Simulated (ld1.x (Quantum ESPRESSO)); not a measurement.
# Building the PAW potential for Te (Z = 52) (PBE, scalar-relativistic).

| Quantity | Value |
| --- | --- |
| Element | tellurium (Te) |
| Generator | ld1.x (Quantum ESPRESSO) 7.5 |
| Type | PAW |
| Functional | PBE |
| Relativity | scalar-relativistic |
| Frozen core | [Ar] 3d10 |
| Valence charge | 24 |
| Reference configuration | 4s2 4p6 4d10 5s2 5p4 |
| Partial waves | 4s (bound): rcut 1.00, rcutus 1.05 bohr; 5s (bound): rcut 1.00, rcutus 1.05 bohr; 4p (bound): rcut 1.05, rcutus 1.20 bohr; 5p (bound): rcut 1.05, rcutus 1.20 bohr; 4d (bound): rcut 1.10, rcutus 1.30 bohr; 4d channel at -2.75 Ry: rcut 1.10, rcutus 1.30 bohr |
| Local potential | all-electron potential smoothed inside 1.30 bohr (lloc = -1) |
| Core correction | Bessel-smoothed model core inside 0.70 bohr |
| Augmentation charge | PSQ, radius 1.10 bohr |

(1) Is a potential produced?

## Answers

(1) No. ld1.x (Quantum ESPRESSO) 7.5 stopped with "find_q: problem finding q": no Bessel wave vectors were found for the pseudised augmentation function at its matching radius.

The calculation behind this lasted 0.2 s of wall time on one thread (processor not recorded).
